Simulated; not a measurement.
`[OH][GeH]([Cl])[CH2]Cl` → `ClCCl` + `[OH][GeH]`  (germylene formation by 1,1-elimination)

Gas-phase electronic energies from the program, PBE0-D4/def2-TZVP geometries. CBS: MP2 limit from def2 TZ/QZ plus the TZ coupled-cluster correction, frozen cores. This one scheme is used for every species. DFT in def2-TZVPP. B3LYP here is the variant with VWN-RPA as its local correlation; programs differ in this. For Ge outer-core shells are correlated without core-valence functions, which leaves a few kJ/mol of doubt a bond. Scalar relativity is left out up to krypton. Each species was taken in one conformer, which may not be the lowest.

`[OH][GeH]([Cl])[CH2]Cl`:

```xyz
9

O    -1.526   -0.583    1.128
Ge   -0.007   -0.771    0.254
Cl   -0.366   -1.987   -1.497
C     0.658    0.929   -0.447
Cl    1.128    1.992    0.896
H    -2.251   -0.281    0.575
H     0.947   -1.489    1.204
H    -0.112    1.429   -1.034
H     1.530    0.762   -1.079
```

`ClCCl`:

Cartesian coordinates in Å:
```
Cl 0.330 -0.234 1.637
C -0.104 0.093 -0.039
Cl 0.860 -0.830 -1.190
H -1.146 -0.178 -0.178
H 0.060 1.149 -0.231
```

`[OH][GeH]`:

Z-matrix (Å, degrees):
```
O
Ge 1 1.791
H 1 0.961 2 111.5
H 2 1.599 1 92.3 3 180.0
```

| level | ΔE (eV) | difference from CCSD(T)/CBS |
| --- | --- | --- |
| r2SCAN-D4 | 2.63 | 0.08 |
| PBE0-D4 | 2.59 | 0.04 |
| ωB97X-V | 2.60 | 0.05 |
| B2PLYP | 2.42 | -0.13 |
| PBE | 2.25 | -0.30 |
| B3LYP | 2.18 | -0.37 |
| MP2/def2-TZVPP | 2.81 | 0.26 |
| SCS-MP2/def2-QZVPP | 2.61 | 0.06 |
| HF/CBS(def2) | 2.50 | -0.05 |
| MP2/CBS(def2) | 2.72 | 0.17 |
| CCSD(T)/CBS | 2.55 | 0 |

Largest T1 diagnostic among the species: 0.016.

In def2-TZVPP, CCSD(T) changes the Hartree–Fock value by +0.12 eV (the triples alone add +0.01 eV) and MP2 changes it by +0.29 eV. The D4 term adds +0.16 eV with B3LYP and +0.09 eV with PBE0; it sums over pairs of atoms, weighted by their polarisabilities, and B3LYP, whose exchange is more repulsive, gets the larger term.

CCSD(T)/CBS has its own doubt, a few kJ/mol and more with outer-core shells, so smaller differences from it don't rank the levels.

Wall-clock times of runs on species here (4 to 9 atoms): PBE0-D4/def2-TZVPP single point (3 runs), 1.1 to 5 s each on 2 to 4 threads; r2SCAN-D4/def2-TZVPP single point (3 runs), 1.7 to 6.5 s each on 2 to 4 threads; CCSD(T)/def2-TZVPP single point (3 runs), 3.8 s to 5.1 min each on 2 to 4 threads; PBE0-D4/def2-TZVP relaxation (3 runs), 7.5 to 50 s each on 2 to 4 threads; CCSD(T)/def2-QZVPP single point (2 runs), 2 to 24 s each on 2 to 4 threads, plus one NVIDIA H100 GPU for one of the runs; MP2/def2-QZVPP single point, 27 s on 4 threads. They ran on various AMD EPYC and Arm Neoverse processors. The hosts and some GPUs were shared with other jobs. The program was a development build.
